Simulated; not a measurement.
C14H24HfO6⁺, relaxed as a doublet with UKS PBE-D4/def2-SVP, starting from the PBE-D4/def2-SVP geometry of the neutral singlet. Force threshold 0.03 eV/Å.

In the def2 sets Hf takes a core potential; there is no spin–orbit coupling. Single mean-field runs in def2-SVP are fitted with def2-universal-jkfit. The name describes the singlet; other states may take another shape.

Start:

```xyz
45

Hf   -0.674    0.040   -0.151
O    -1.546    1.062   -1.570
C    -1.824    1.826   -2.701
C    -2.515    3.139   -2.337
H    -0.880    2.043   -3.259
H    -2.475    1.244   -3.399
H    -2.741    3.735   -3.246
H    -3.467    2.944   -1.801
H    -1.869    3.749   -1.672
O    -2.166   -0.839    0.755
C    -2.947   -1.551    1.663
C    -3.653   -2.729    0.994
H    -2.313   -1.926    2.504
H    -3.707   -0.872    2.120
H    -4.280   -3.284    1.723
H    -4.307   -2.376    0.170
H    -2.913   -3.435    0.563
O     1.269    0.928   -0.712
C     2.053    1.762   -0.144
C     3.395    1.970   -0.806
C     1.722    2.481    1.032
C     0.475    2.382    1.681
C     0.171    3.237    2.885
O    -0.471    1.593    1.308
H     4.038    2.690   -0.268
H     3.915    0.993   -0.882
H     3.238    2.324   -1.845
H     2.462    3.185    1.437
H     1.008    3.901    3.166
H    -0.084    2.581    3.743
H    -0.732    3.849    2.679
O    -0.061   -1.560   -1.434
C     0.853   -2.464   -1.397
C     0.985   -3.306   -2.641
C     1.692   -2.695   -0.287
C     1.582   -1.991    0.938
C     2.487   -2.342    2.096
O     0.737   -1.056    1.148
H     1.776   -4.073   -2.562
H     0.013   -3.799   -2.851
H     1.195   -2.645   -3.507
H     2.444   -3.491   -0.364
H     3.203   -3.149    1.858
H     1.868   -2.644    2.965
H     3.043   -1.433    2.407
```

| step | energy (eV) | largest force component (eV/Å) | SCF passes |
| --- | --- | --- | --- |
| 1 | -28449.4083 | 0.751 | 48 |
| 2 | -28449.4672 | 0.316 | 34 |
| 3 | -28449.4839 | 0.206 | 34 |
| 4 | -28449.4938 | 0.140 | 28 |
| 5 | -28449.5021 | 0.163 | 25 |
| 6 | -28449.5068 | 0.138 | 28 |
| 7 | -28449.5117 | 0.075 | 27 |
| 8 | -28449.5136 | 0.046 | 29 |
| 9 | -28449.5146 | 0.031 | 26 |
| 10 | -28449.5149 | 0.022 | 27 |

Force components are those of the run's own axes.

End:

```xyz
45

Hf   -0.391    0.019   -0.084
O    -1.359    1.026   -1.478
C    -1.941    1.648   -2.578
C    -2.581    2.983   -2.235
H    -1.165    1.763   -3.376
H    -2.693    0.945   -3.019
H    -3.037    3.436   -3.138
H    -3.377    2.857   -1.472
H    -1.827    3.692   -1.837
O    -1.957   -0.834    0.761
C    -3.009   -1.351    1.511
C    -3.652   -2.570    0.871
H    -2.632   -1.585    2.539
H    -3.760   -0.536    1.670
H    -4.485   -2.942    1.502
H    -4.060   -2.323   -0.130
H    -2.915   -3.391    0.753
O     1.441    1.041   -0.611
C     2.141    2.006   -0.131
C     3.410    2.349   -0.853
C     1.738    2.733    1.021
C     0.542    2.473    1.743
C     0.166    3.304    2.932
O    -0.273    1.533    1.416
H     3.970    3.173   -0.374
H     4.055    1.448   -0.910
H     3.171    2.628   -1.900
H     2.383    3.551    1.369
H     0.917    4.077    3.173
H     0.017    2.641    3.809
H    -0.814    3.789    2.741
O     0.161   -1.536   -1.439
C     0.926   -2.570   -1.424
C     0.986   -3.378   -2.684
C     1.678   -2.948   -0.279
C     1.646   -2.246    0.956
C     2.454   -2.716    2.129
O     0.927   -1.196    1.128
H     1.674   -4.239   -2.613
H    -0.034   -3.742   -2.931
H     1.293   -2.723   -3.525
H     2.311   -3.843   -0.350
H     3.062   -3.611    1.904
H     1.773   -2.939    2.976
H     3.117   -1.895    2.470
```

By distances, no bond broke or formed. The bond that changes most is Hf1–O18, from 2.21 to 2.16 Å (atoms count from 1).

No frequencies were taken in this run, so the end may be a saddle point.

Run time 65 s (2 threads of AMD EPYC 7R13 on a shared host and a share (18 GiB) of an NVIDIA H100 80GB HBM3), peak host memory 0.95 GiB.
